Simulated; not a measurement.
The americium ion Am2+, configuration [Xe] 4f14 5d10 5f7 6p6 6d2 (not the ground configuration). Calculated with a radial shooting solver on a logarithmic mesh with Libxc functionals: scalar-relativistic Kohn-Sham, r2SCAN, spin-unpolarised, spherical densities, finite nucleus; meta-GGA in the generalised Kohn-Sham scheme; Fermi nuclear charge, rms radius 5.9048 fm.

Normalised radial functions P(r) = r R(r), r in bohr:

r               5f       6d
0.0006149   0.0000   0.0000
0.0008333   0.0000   0.0000
0.001138    0.0000   0.0000
0.001543    0.0000   0.0000
0.002091    0.0000   0.0001
0.002857    0.0000   0.0002
0.003872    0.0000   0.0003
0.005247    0.0000   0.0007
0.007168    0.0000   0.0017
0.009715    0.0001   0.0036
0.01317     0.0004   0.0076
0.01799     0.0013   0.0158
0.02438     0.0036   0.0308
0.03304     0.0097   0.0561
0.04514     0.0254   0.0939
0.06117     0.0603   0.1344
0.0829      0.1293   0.1535
0.1133      0.2472   0.1093
0.1535      0.3902  -0.0176
0.208       0.4872  -0.1697
0.2842      0.4130  -0.2016
0.3852      0.0904  -0.0169
0.522      -0.3997   0.2520
0.7075     -0.8217   0.3191
0.9665     -0.9634   0.0397
1.31       -0.8205  -0.3867
1.775      -0.5501  -0.6728
2.425      -0.2872  -0.6774
3.287      -0.1164  -0.4764
4.455      -0.0332  -0.2325
6.086      -0.0054  -0.0681
8.248      -0.0005  -0.0110

5f: eigenvalue -22.346 eV, 1 radial node at r = 0.409 bohr, <r> = 1.24 bohr, 90 % of the charge inside 1.98 bohr. 6d: eigenvalue -15.684 eV, 3 radial nodes at r = 0.148, 0.393, 0.995 bohr, <r> = 2.50 bohr, 90 % of the charge inside 3.75 bohr.

Run time: the run behind this took 0.17 s of wall time on one thread (processor not recorded).
